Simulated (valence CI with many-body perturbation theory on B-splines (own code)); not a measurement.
## Which ion has this spectrum?

A relativistic CI+MBPT calculation for an atom or ion with 65 electrons gives these levels (eV):

```json
{"J": "3/2", "Parity": "odd", "E": "0.00", "g": "1.35"}
{"J": "3/2", "Parity": "odd", "E": "102.14", "g": "1.46"}
{"J": "5/2", "Parity": "odd", "E": "105.81", "g": "1.20"}
{"J": "1/2", "Parity": "odd", "E": "110.57", "g": "0.66"}
{"J": "3/2", "Parity": "even", "E": "123.25", "g": "0.79"}
{"J": "5/2", "Parity": "even", "E": "146.62", "g": "1.21"}
{"J": "5/2", "Parity": "even", "E": "182.26", "g": "1.47"}
{"J": "1/2", "Parity": "even", "E": "192.34", "g": "2.07"}
{"J": "3/2", "Parity": "even", "E": "193.29", "g": "1.18"}
{"J": "3/2", "Parity": "odd", "E": "213.44", "g": "1.31"}
```

The energies are calculated, and their last digits are not significant.

**Question.** Which is it?
A. Cm31+
B. Md36+
C. Es34+
D. Cf33+

**Answer.** D. Cf33+, ground level (5s^2 5p1/2^2 5p3/2) J=3/2.

The calculation behind this took 3.5 min of wall time on one thread of Intel Xeon Platinum 8375C (Ice Lake). The host was shared, so the time is rough.
